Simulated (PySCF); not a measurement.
# Atomic charges against the basis set

C4H11GaO.
Numbering: `[CH3:1][C:2]([CH3:3])([CH3:4])[O:5][GaH2:6]` (hydrogens: H7, H8, H9 on C1; H10, H11, H12 on C3; H13, H14, H15 on C4; H16, H17 on Ga6)

PBE0 throughout (PySCF), one geometry, spherical d and f functions. The structure is a single PBE0-D3(BJ)/def2-SVP conformer in the gas phase; no vibrational or solvent corrections. The calculation is non-relativistic, for gallium too. Atoms taken as equivalent share a column and are averaged.

Mulliken charges (e):

| basis | functions | C1/C3/C4 | C2 | O5 | Ga6 | H7 (×9) | H16/H17 |
| --- | --- | --- | --- | --- | --- | --- | --- |
| STO-3G | 54 | -0.237 | +0.133 | -0.261 | +0.182 | +0.083 | -0.046 |
| pcSseg-0 | 92 | -0.537 | -0.077 | -0.776 | +0.771 | +0.226 | -0.169 |
| 6-31G | 94 | -0.464 | +0.225 | -0.711 | +0.562 | +0.164 | -0.082 |
| 6-31G* | 124 | -0.525 | +0.312 | -0.598 | +0.190 | +0.174 | +0.054 |
| cc-pVDZ | 152 | -0.005 | -0.123 | -0.484 | +0.439 | +0.037 | -0.077 |
| def2-SVP | 157 | -0.003 | -0.096 | -0.527 | +0.505 | +0.036 | -0.099 |
| pcSseg-1 | 181 | -0.195 | -0.156 | -0.707 | +0.633 | +0.113 | -0.099 |
| aug-cc-pVDZ | 250 | +1.096 | -1.965 | -0.446 | -0.302 | -0.110 | +0.205 |
| def2-TZVP | 269 | -0.358 | +0.161 | -0.358 | +0.323 | +0.119 | -0.062 |

IAO charges (e):

| basis | functions | C1/C3/C4 | C2 | O5 | Ga6 | H7 (×9) | H16/H17 |
| --- | --- | --- | --- | --- | --- | --- | --- |
| STO-3G | 54 | -0.398 | +0.134 | -0.414 | +0.592 | +0.137 | -0.176 |
| pcSseg-0 | 92 | -0.422 | +0.217 | -0.555 | +0.602 | +0.142 | -0.136 |
| 6-31G | 94 | -0.434 | +0.242 | -0.571 | +0.599 | +0.144 | -0.130 |
| 6-31G* | 124 | -0.415 | +0.259 | -0.586 | +0.600 | +0.136 | -0.128 |
| cc-pVDZ | 152 | -0.415 | +0.262 | -0.586 | +0.625 | +0.136 | -0.138 |
| def2-SVP | 157 | -0.405 | +0.256 | -0.584 | +0.632 | +0.132 | -0.141 |
| pcSseg-1 | 181 | -0.413 | +0.254 | -0.597 | +0.642 | +0.136 | -0.141 |
| aug-cc-pVDZ | 250 | -0.425 | +0.261 | -0.599 | +0.639 | +0.139 | -0.139 |
| def2-TZVP | 269 | -0.427 | +0.261 | -0.603 | +0.649 | +0.140 | -0.142 |

Some averages cover members that differ in this geometry, most widely: C1/C3/C4, Mulliken in aug-cc-pVDZ +1.025 to +1.236; H7 (×9), Mulliken in aug-cc-pVDZ -0.154 to -0.059; C1/C3/C4, Mulliken in pcSseg-0 -0.580 to -0.516; C1/C3/C4, Mulliken in pcSseg-1 -0.234 to -0.176 e.

**Question.** Which scheme is steadiest as the basis changes?

**Answer.** Largest range over the bases for any column: IAO 0.19 e, Mulliken 2.28 e. IAO charges move least and Mulliken charges most, counted in e. Without the minimal STO-3G basis the ranges are IAO 0.05, Mulliken 2.28 e.

**Question.** How much do the charges still move between the two largest bases, aug-cc-pVDZ and def2-TZVP?

**Answer.** At most, over all atoms: Mulliken 2.127 e, IAO 0.010 e.

**Question.** What do the same runs give for the total energy, the frontier levels and the dipole moment?

**Answer.** 
| basis | energy (Eh) | HOMO (eV) | LUMO (eV) | μ (D) |
| --- | --- | --- | --- | --- |
| STO-3G | -2133.1298 | -1.81 | 1.29 | 2.04 |
| pcSseg-0 | -2155.8527 | -7.62 | -0.97 | 1.34 |
| 6-31G | -2158.2015 | -7.47 | -1.05 | 1.32 |
| 6-31G* | -2158.3182 | -7.57 | -1.06 | 1.05 |
| cc-pVDZ | -2158.5811 | -7.62 | -1.05 | 1.02 |
| def2-SVP | -2158.1892 | -7.67 | -1.05 | 1.08 |
| pcSseg-1 | -2158.3765 | -7.78 | -1.12 | 1.12 |
| aug-cc-pVDZ | -2158.5982 | -7.72 | -1.21 | 1.03 |
| def2-TZVP | -2158.6923 | -7.73 | -1.12 | 1.01 |

The dipole is fixed by the density alone, so its range of 1.03 D shows that the density itself changes with the basis, not only its division among atoms.

Cost: 9 timed runs behind this (inputs of 17 atoms) needed 6.1 to 46 s of wall time each (median 18 s), on one thread (processor not recorded). Of these: PBE0/STO-3G NMR shielding, 6.1 s; PBE0/6-31G NMR shielding, 9.4 s; PBE0/6-31G* NMR shielding, 14 s; PBE0/def2-SVP NMR shielding, 18 s; PBE0/pcSseg-1 NMR shielding, 26 s; PBE0/def2-TZVP NMR shielding, 46 s. Each time covers all that its run computed.
